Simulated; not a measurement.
Consider the redistribution: `C#C[Si](F)(F)C#C` + `O[CH2][GeH3]` → `C#C[SiH](F)F` + `C#C[CH](O)[GeH3]`.

Program: an electronic-structure code. Geometries: PBE0-D4/def2-TZVP. ΔE: electronic, gas phase. CCSD(T)/CBS adds triple-zeta CCSD(T) − MP2 to the extrapolated MP2 energy (def2 sets, frozen cores). DFT in def2-TZVPP. B3LYP here is the variant with VWN-RPA as its local correlation; programs differ in this. For Ge outer-core shells are correlated without core-valence functions, which leaves a few kJ/mol of doubt a bond. Scalar relativity is left out up to krypton. Each species was taken in one conformer, which may not be the lowest.

CCSD(T)/CBS gives +0.59 eV.

Question: Another level gave +0.54 eV. Which?
A. B3LYP-D4/def2-TZVPP
B. PBE/def2-TZVPP
C. HF/def2-TZVPP
D. SCS-MP2/def2-TZVPP

Answer: A. B3LYP-D4 0.54, HF/def2-TZVPP 0.63, SCS-MP2/def2-TZVPP 0.59, PBE 0.48 eV.

Largest T1 diagnostic among the species: 0.013.

From PBE to PBE0 (25 % exact exchange), in def2-TZVPP and without D4, ΔE moves by +0.04 eV. In def2-TZVPP, CCSD(T) changes the Hartree–Fock value by −0.05 eV (the triples alone add −0.01 eV) and MP2 changes it by −0.06 eV.

CCSD(T)/CBS has its own doubt, a few kJ/mol and more with outer-core shells, so smaller differences from it don't rank the levels.

Wall-clock times of runs on species here (7 to 11 atoms): PBE0-D4/def2-TZVPP single point (4 runs), 1.2 to 3.4 s each; CCSD(T)/def2-TZVPP single point (4 runs), 29 s to 4.1 min each. They ran on 2 to 4 threads of various AMD EPYC and Arm Neoverse processors (where recorded). Some hosts were shared, and the program was a development build.
